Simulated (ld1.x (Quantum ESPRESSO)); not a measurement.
Plane-wave convergence, TM potential for Ra (Z = 88)

```
Element                 : radium
Generator               : ld1.x (Quantum ESPRESSO) 7.5
Type                    : norm-conserving Troullier–Martins (Kleinman–Bylander form)
Functional              : revPBE
Relativity              : scalar-relativistic
Frozen core             : [Xe] 4f14 5d10 6s2
Valence charge          : 8
Reference configuration : 6p6 6d0 7s1.5 7p0 (charge +0.5)
Partial waves           : 6p (bound): rc 3.35 bohr; 6d (bound, empty): rc 4.20 bohr; 7s (bound): rc 3.90 bohr
Local potential         : the s channel
Core correction         : none
```

The pseudo-atom Hamiltonian at the reference potential is diagonalised in spherical Bessel functions j_l(qr) that vanish at 20 bohr, with q² up to the cutoff. All-electron valence levels (Ry): 6p -1.4148, 7p -0.2004, 6d -0.2607, 7s -0.3929.

Q: How do the lowest levels (Ry) of each channel move with the cutoff, and are there ghosts?

A:

| cutoff (Ry) | p #1 | p #2 | d #1 | d #2 | s #1 | s #2 | f #1 | f #2 | Σ f·Δε (mRy) |
| --- | --- | --- | --- | --- | --- | --- | --- | --- | --- |
| 8 | -1.4140 | -0.1834 | -0.2605 | -0.0444 | -0.3929 | -0.0943 | -0.0021 | 0.1011 | 4.9 |
| 10 | -1.4141 | -0.1835 | -0.2606 | -0.0444 | -0.3929 | -0.0943 | -0.0021 | 0.1011 | 4.4 |
| 12 | -1.4144 | -0.1835 | -0.2606 | -0.0444 | -0.3929 | -0.0943 | -0.0021 | 0.1011 | 2.3 |
| 15 | -1.4147 | -0.1835 | -0.2606 | -0.0444 | -0.3929 | -0.0944 | -0.0021 | 0.1011 | 0.3 |
| 18 | -1.4148 | -0.1835 | -0.2607 | -0.0444 | -0.3929 | -0.0944 | -0.0021 | 0.1011 | 0.1 |
| 21 | -1.4148 | -0.1835 | -0.2607 | -0.0444 | -0.3929 | -0.0944 | -0.0021 | 0.1011 | 0.1 |
| 400 | -1.4148 | -0.1835 | -0.2607 | -0.0444 | -0.3929 | -0.0944 | -0.0021 | 0.1011 | 0.0 |

Result: no extra level below or beside the all-electron valence levels (p, d, s, f tested); 10 mRy is reached at 8 Ry and 1 mRy at 15 Ry.

Its largest configuration-test error is -421 meV.

The calculation behind this needed 5 s on one thread (processor not recorded).
